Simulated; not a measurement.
Ligand exchange: AuF + GaH(CH3)(SH) → AuSH + GaH(CH3)F

Species: AuF, singlet; GaH(CH3)(SH), singlet; AuSH `[SH][Au]`, singlet; GaH(CH3)F, singlet. The partners trade F for SH: Au–F and Ga–SH bonds give way to Au–SH and Ga–F.

Shapes, held fixed at every level: PBE0-D4/def2-TZVP. Flexible molecules stand in one conformer, not always the lowest. Programs: an electronic-structure code. Electronic energies: no zero-point or thermal term.

Q: Estimate ΔE of this reaction.

A: The highest level, CCSD(T)/def2-TZVPP, gives ΔE = -161.6 kJ/mol; the levels span -163.1 to -152.5. The column of differences is taken from that level and isn't an error. No measured value is set beside it here. T1 is large for AuF, AuSH, so single-reference values are less sure there. For atoms past krypton def2 sets carry core potentials with scalar relativity. Relativity is left out for Ga unless named. Correlated rows may include outer-core shells of Au, Ga, which these sets cover unevenly. Core time is wall time times threads, on shared x86 and Arm servers, and rough.

| level | kind | ΔE (kJ/mol) | less CCSD(T)/def2-TZVPP | core time (sum over the molecules) |
| --- | --- | --- | --- | --- |
| PBE-D4/def2-TZVPP | GGA | -152.5 | +9.1 | 17 s |
| r2SCAN-D4/def2-TZVPP | meta-GGA | -157.1 | +4.5 | 31 s |
| BHLYP-D4/def2-TZVPP | global hybrid | -153.2 | +8.4 | 17 s |
| B2PLYP/def2-TZVPP | double hybrid | -163.1 | -1.5 | 29 s |
| CCSD/def2-SVP | coupled cluster or CI | -161.4 | +0.2 | – |
| CCSD/def2-TZVPP | coupled cluster or CI | -160.2 | +1.4 | – |
| CCSD(T)/def2-TZVPP | coupled cluster or CI | -161.6 | 0.0 | 3.7 min |

Time and hardware: 27 timed runs behind this (inputs of 2 to 8 atoms) needed 0.7 s to 2 min of wall time each (median 2.9 s), on 2 to 4 threads (processor not recorded). For example: PBE-D4/def2-TZVPP single point (4 runs), 1 to 3.4 s each; CCSD(T)/def2-SVP single point (4 runs), 0.85 to 3.1 s each; r2SCAN-D4/def2-TZVPP single point (4 runs), 1.4 to 6 s each; CCSD(T)/def2-TZVPP single point (4 runs), 2.9 to 52 s each. Each time covers all that its run computed. The program was a development build.
